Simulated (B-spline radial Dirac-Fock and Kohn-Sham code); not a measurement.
**Diagram lines of No⁶⁷⁺**

System: the No⁶⁷⁺ ion, [Ar] 3d10 4s2 4p5.

Input of the calculation (task.json; shells as n, l, electrons):

```json
{"items": [{
  "Z": 102,
  "q": 67,
  "cfg": [[1, 0, 2], [2, 0, 2], [2, 1, 6], [3, 0, 2], [3, 1, 6], [3, 2, 10], [4, 0, 2], [4, 1, 5]],
  "A": 259,
  "rrms": 5.8989,
  "do": ["binding"]
}]}
```

Launch: `python xray_run.py task.json out`

Method: Dirac-Fock (average of configuration) total-energy differences with a finite nucleus, the Breit interaction including its frequency dependence, and self-energy and vacuum-polarisation corrections. Computed with an atomic code on a B-spline grid. A line energy is the difference of two single-hole energies; the list is a selection of electric-dipole transitions between resolved j subshells. No correlation.

```csv
line,energy (eV),wavelength (Å)
K-M2,142180.9,0.087202
K-L2,120971.5,0.10249
L2-N1,26908.8,0.46076
L2-M4,23427.8,0.52922
L1-M2,22171.6,0.55920
L2-M1,20784.0,0.59654
```
